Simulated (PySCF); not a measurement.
HKO (SMILES [OH][K]), singlet, geometry from GFN2-xTB (such geometries of metal compounds can be far from the true shape).

PySCF was given this input:
```python
from pyscf import gto, scf, dft

mol = gto.M(
    atom='''
K    -0.515992   -0.253325   -0.435053
O     1.047786    0.444316    0.880931
H     1.421565    1.258641    1.218564
''',
    basis='6-311+g(2d,p)',
    charge=0,
    spin=0,
    verbose=4,
)

mf = dft.RKS(mol)
mf.xc = 'm062x'
mf = mf.density_fit(auxbasis='def2-universal-jkfit')
mf.kernel()
```

Task: What does this run give for the HOMO energy, number of basis functions, HOMO-LUMO gap, Mulliken (on the basis functions themselves) charges in atom order?

Result: 
The HOMO energy is -6.63 eV and the number of basis functions is 81. The HOMO-LUMO gap is 5.65 eV and the Mulliken (on the basis functions themselves) charges in atom order is K1 0.83, O2 -1.05, H3 0.23.
